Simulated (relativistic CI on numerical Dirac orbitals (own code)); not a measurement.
One change at a time: At⁸⁴⁺

Base calculation: Dirac-Coulomb-Breit CI, separate exchange-only KLI orbitals for each configuration, model QED.

Configurations in the expansion: 1s, 2s, 2p, 3s, 3p, 3d, 4s, 4p, 4d, 4f, 5s, 5p, 5d, 5f, 5g, 6s, 6p, 6d. Levels of other configurations are missing.

The lowest level and the first level of each name with at least 55 % of one term (blank where a level has no safe partner in the second run):

| Level | Base (eV) | Shift (eV) |
| --- | --- | --- |
| 1s ²S1/2 | 0 | 0 |
| 2p ²P°1/2 | 81565 | -7850 |
| 2s ²S1/2 | 81611 | -7894 |
| 2p ²P°3/2 | 84698 | -10983 |
| 3p ²P°1/2 | 97663 | -10295 |
| 3s ²S1/2 | 97677 | -10308 |
| 3d ²D3/2 | 98595 | -11227 |
| 3p ²P°3/2 | 98598 | -11229 |
| 3d ²D5/2 | 98846 | -11478 |
| 4p ²P°1/2 | 103160 | -11013 |
| 4s ²S1/2 | 103165 | -11018 |
| 4d ²D3/2 | 103549 | -11402 |
| 4p ²P°3/2 | 103550 | -11403 |
| 4f ²F°5/2 | 103655 | -11508 |
| 4d ²D5/2 | 103655 | -11509 |
| 4f ²F°7/2 | 103706 | -11559 |
| 5p ²P°1/2 | 105647 | -11288 |
| 5s ²S1/2 | 105649 | -11291 |
| 5d ²D3/2 | 105844 | -11485 |
| 5p ²P°3/2 | 105844 | -11486 |
| 5f ²F°5/2 | 105898 | -11540 |
| 5d ²D5/2 | 105898 | -11540 |

(1) One thing was changed in a second run, which moved the levels as shown. Which?
A. non-relativistic limit
B. configuration mixing switched off
C. Breit term removed
D. QED terms removed

## Answers

(1) A. Non-relativistic limit. Without relativity the fine structure collapses and s electrons lose their extra binding.

Cost: of two timed runs behind this, the shorter took 0.22 s of wall time and the longer 1.3 s, on one thread (processor not recorded).
